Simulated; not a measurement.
Results at the PBE0-D4/def2-TZVP geometry: HOMO–LUMO gap (PBE0/def2-TZVPP) 4.45 eV; HOMO energy (ωB97M-V/def2-TZVPP) -8.71 eV; size of the dipole moment (PBE/def2-TZVPP) 3.64 D.

Each molecule was computed in one conformer, which needn't be the lowest.

Question: Which molecule gave them?
A. `CC[Te]C`
B. H₂Te
C. `C=CC[Te][Hf]([Cl])([Cl])[Cl]`
D. `[CH3][Zn][TeH]`

Answer: C. The others give `[CH3][Zn][TeH]`: 5.63, -8.40, 1.35; H₂Te: 5.89, -8.69, 0.17; `CC[Te]C`: 5.21, -7.74, 1.39.

Wall times of runs on species here: PBE0-D4/def2-TZVP vibrational analysis (4 runs), 1.5 s to 4.4 min each. They ran on 2 to 4 threads of AMD EPYC 7R13 or Arm Neoverse V2 (where recorded), plus one NVIDIA H100 GPU for one of the runs. Some shared hosts and GPUs; development build.
